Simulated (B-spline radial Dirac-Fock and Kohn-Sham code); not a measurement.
# Compton profile of At⁴¹⁺

System: the At⁴¹⁺ ion, [Kr] 4d8.

Calculated with a radial finite-basis atomic code, using the impulse approximation on Dirac-Fock orbitals of the configuration average with a finite nucleus. pz is in atomic units of momentum; subshell profiles are per electron, for a selection of subshells; open shells are spread over both j values by their weights.

```
  pz  J total   J 3p3/2   J 4d3/2   J 4d5/2
   0    1.972    0.0412    0.0575    0.0586
0.51    1.967    0.0412    0.0575    0.0586
 0.7    1.962    0.0412    0.0575    0.0586
0.97    1.953    0.0412    0.0575    0.0586
 1.3    1.937    0.0412    0.0575    0.0585
 1.8    1.904    0.0411    0.0575    0.0585
 2.6    1.827    0.0410    0.0572    0.0582
 3.5    1.708    0.0405    0.0561    0.0570
 4.9    1.470    0.0388    0.0509    0.0513
 6.8    1.123    0.0342    0.0363    0.0358
 9.3   0.7791    0.0252    0.0158    0.0150
  13   0.5100    0.0121   0.00390   0.00381
  18   0.3116   0.00343   0.00300   0.00310
  25   0.1615   0.00180   0.00178   0.00171
  34  0.07707   0.00154  0.000526  0.000470
  47  0.03222  0.000685  8.46e-05  6.89e-05
```

J(0) = 1.972. The 4p3/2 subshell gives the largest part, 16 %.

Mean momentum ⟨p⟩ by subshell (a.u.): 1s1/2 96.3, 2s1/2 34.3, 2p1/2 44.8, 2p3/2 37.7, 3s1/2 17.4, 3p1/2 20.7, 3p3/2 18.6, 3d3/2 22.3, 3d5/2 21.6, 4s1/2 10.2, 4p1/2 11.4, 4p3/2 10.7, 4d3/2 12.1, 4d5/2 11.8.
